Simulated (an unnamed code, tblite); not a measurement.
Forces on V(CH2)F3 (CH₂F₃V) at its r2SCAN-D4/def2-SVP geometry. Total charge 0; singlet.

The xTB rows come from tblite. Correlated methods freeze 9 core orbitals; core or outer-core shells of V are correlated, in sets that lack core-valence functions. At B2PLYP/def2-TZVP the restricted singlet (for correlated methods, its reference) is unstable: a solution with broken spin symmetry lies lower. The geometry of the singlet was relaxed on an unsound state (restricted singlet, unstable towards broken spin symmetry at other levels and untested here).

GFN1-xTB (tblite), largest force 3.39 eV/Å:

```xyz
7
positions Å, forces eV/Å
V     0.382    0.411   -0.432    1.666    2.092   -2.090
C    -0.686   -0.520    0.624   -1.121   -1.015    1.134
H    -1.270   -1.365    0.228    0.002    0.198    0.638
H    -0.715   -0.328    1.707   -0.355   -0.470   -0.314
F     0.629    1.918    0.323   -0.181   -0.967   -0.386
F    -0.251    0.285   -2.009    0.341    0.003    0.997
F     1.912   -0.402   -0.441   -0.352    0.159    0.022
```

GFN2-xTB (tblite), largest force 3.42 eV/Å:

```
V 1.417 2.278 -2.126
C -0.411 -0.596 0.572
H -0.050 0.095 0.357
H -0.236 -0.252 -0.139
F -0.387 -1.348 -0.291
F 0.250 -0.164 1.398
F -0.582 -0.014 0.230
```

B2PLYP/def2-TZVP (unnamed code), largest force 1.23 eV/Å:

```
V 0.087 0.023 -0.049
C -0.621 -0.749 0.759
H 0.263 0.410 -0.001
H 0.086 0.080 -0.473
F 0.015 0.542 0.265
F -0.286 -0.016 -0.531
F 0.456 -0.290 0.031
```

Wall-clock times with 7 atoms in the input: unnamed code, 12 s on 4 threads, on Arm Neoverse V2. The hosts were shared, so the times are rough. The unnamed code was a development build.
